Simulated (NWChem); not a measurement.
```
         SMILES  formula  geometry optimised at
-  ------------  -------  ---------------------
A    [Cl][ZrH3]   ZrH3Cl          PBE0/def2-SVP
B      B1NBNBN1   B3N3H6          PBE0/def2-SVP
C  [SiH2](C)C=O  C2H6OSi          PBE0/def2-SVP
D  C#C[SiH2]C=O  C3H4OSi          PBE0/def2-SVP
```

Rank by dipole moment, lowest first, as NWChem gives it at B3LYP/def2-SVP; def2 core potentials past Kr. Flexible species stand in one conformer each, which need not be the lowest.

B (0.00 D), A (0.55 D), C (1.73 D), D (2.49 D)
